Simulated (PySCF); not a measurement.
Isomers of C5H11NSi3, mass 169.020 u with the commonest isotopes. Method: PBE0/pcSseg-1 in PySCF (dipole) on a GFN2-xTB geometry, gas phase. One conformer each, none proved a minimum here; rigid rotors.

**Question.** Order these by rotational constant C, smallest first.
A. `[CH:1]#[C:2][C:3]#[C:4][Si@@H:5]([CH2:6][SiH3:7])[SiH2:8][NH2:9]` with C4–Si5–C6–Si7 180°, C4–Si5–Si8–N9 159°, Si5–Si8–N9–H 50° and -172°
B. `[CH3:1][C:2]#[C:3][Si@@:4]([SiH3:5])([C:6]#[N:7])[CH2:8][SiH3:9]` with C3–Si4–C8–Si9 -170°
C. `[N:1]#[C:2][CH2:3][C:4]1=[CH:5][SiH2:6][C:7]1([SiH3:8])[SiH3:9]` with C2–C3–C4–C5 -89°
D. `[CH2:1]=[CH:2][CH2:3][Si:4]1([C:5]#[N:6])[SiH2:7][CH2:8][SiH2:9]1` with C1–C2–C3–Si4 101°, C2–C3–Si4–C5 179°

**Answer.** A (344.6 MHz), B (502.5 MHz), D (635.8 MHz), C (720.7 MHz).

**Question.** Order these by dipole moment, smallest first.
A. `[CH:1]#[C:2][C:3]#[C:4][Si@@H:5]([CH2:6][SiH3:7])[SiH2:8][NH2:9]` with C4–Si5–C6–Si7 180°, C4–Si5–Si8–N9 159°, Si5–Si8–N9–H 50° and -172°
B. `[CH2:1]=[CH:2][CH2:3][Si:4]1([C:5]#[N:6])[SiH2:7][CH2:8][SiH2:9]1` with C1–C2–C3–Si4 101°, C2–C3–Si4–C5 179°
C. `[N:1]#[C:2][CH2:3][C:4]1=[CH:5][SiH2:6][C:7]1([SiH3:8])[SiH3:9]` with C2–C3–C4–C5 -89°
D. `[CH3:1][C:2]#[C:3][Si@@:4]([SiH3:5])([C:6]#[N:7])[CH2:8][SiH3:9]` with C3–Si4–C8–Si9 -170°

**Answer.** A (1.24 D), C (3.63 D), B (4.06 D), D (4.65 D).

**Question.** Order these by out-of-plane moment Σ m c² = (Ia + Ib − Ic)/2, smallest first.
A. `[CH3:1][C:2]#[C:3][Si@@:4]([SiH3:5])([C:6]#[N:7])[CH2:8][SiH3:9]` with C3–Si4–C8–Si9 -170°
B. `[CH2:1]=[CH:2][CH2:3][Si:4]1([C:5]#[N:6])[SiH2:7][CH2:8][SiH2:9]1` with C1–C2–C3–Si4 101°, C2–C3–Si4–C5 179°
C. `[CH:1]#[C:2][C:3]#[C:4][Si@@H:5]([CH2:6][SiH3:7])[SiH2:8][NH2:9]` with C4–Si5–C6–Si7 180°, C4–Si5–Si8–N9 159°, Si5–Si8–N9–H 50° and -172°
D. `[N:1]#[C:2][CH2:3][C:4]1=[CH:5][SiH2:6][C:7]1([SiH3:8])[SiH3:9]` with C2–C3–C4–C5 -89°

**Answer.** C (31.67 u·Å²), B (165.21 u·Å²), D (172.78 u·Å²), A (206.77 u·Å²).

```json
{"SMILES": "N#CCC1=C[SiH2]C1([SiH3])[SiH3]", "point group": "C1", "Ia (u·Å²)": "407.26", "Ib (u·Å²)": "639.51", "Ic (u·Å²)": "701.21", "κ": "-0.73", "μa (D)": "2.94", "μb (D)": "1.00", "μc (D)": "1.88"}
{"SMILES": "C#CC#C[Si@@H](C[SiH3])[SiH2]N", "point group": "C1", "Ia (u·Å²)": "373.77", "Ib (u·Å²)": "1156.32", "Ic (u·Å²)": "1466.76", "κ": "-0.82", "μa (D)": "0.97", "μb (D)": "0.20", "μc (D)": "0.74"}
{"SMILES": "CC#C[Si@@]([SiH3])(C#N)C[SiH3]", "point group": "C1", "Ia (u·Å²)": "470.35", "Ib (u·Å²)": "948.98", "Ic (u·Å²)": "1005.80", "κ": "-0.89", "μa (D)": "2.09", "μb (D)": "0.69", "μc (D)": "4.09"}
{"SMILES": "C=CC[Si]1(C#N)[SiH2]C[SiH2]1", "point group": "C1", "Ia (u·Å²)": "536.25", "Ib (u·Å²)": "589.05", "Ic (u·Å²)": "794.87", "κ": "0.45", "μa (D)": "2.28", "μb (D)": "3.33", "μc (D)": "0.50"}
```

Time and hardware: 4 timed runs behind this (PBE0/pcSseg-1 NMR shielding; inputs of 20 atoms) took 60 to 93 s of wall time each, on one thread of various Arm Neoverse processors. The hosts were shared with other jobs, which can slow a run.
